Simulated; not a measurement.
Reaction (redistribution): `CBNBN` + `CO[SiH](N)F` → `CBO[SiH](N)F` + `CNBN`

Gas-phase electronic energies from the program, PBE0-D4/def2-TZVP geometries. CCSD(T)/CBS adds triple-zeta CCSD(T) − MP2 to the extrapolated MP2 energy (def2 sets, frozen cores). DFT in def2-TZVPP. Each species was taken in one conformer, which may not be the lowest.

```tsv
level	ΔE (kcal/mol)
PBE	-7.8
SCS-MP2/def2-TZVPP	-8.1
MP2/def2-QZVPP	-8.3
SCS-MP2/def2-QZVPP	-8.2
```

What does CCSD(T)/CBS give? (An estimate is asked.)

The program gave: -7.9 kcal/mol. The listed levels differ from it by 0.1, -0.2, -0.4, -0.3 kcal/mol.

Largest T1 diagnostic among the species: 0.012.

CCSD(T)/CBS has its own doubt, a few kJ/mol and more with outer-core shells, so smaller differences from it don't rank the levels.

Wall-clock times of runs on species here: PBE0-D4/def2-TZVP vibrational analysis (3 runs), 87 s to 2.6 min each. They ran on 2 to 4 threads of Arm Neoverse V1 (where recorded). Some shared hosts; development build.
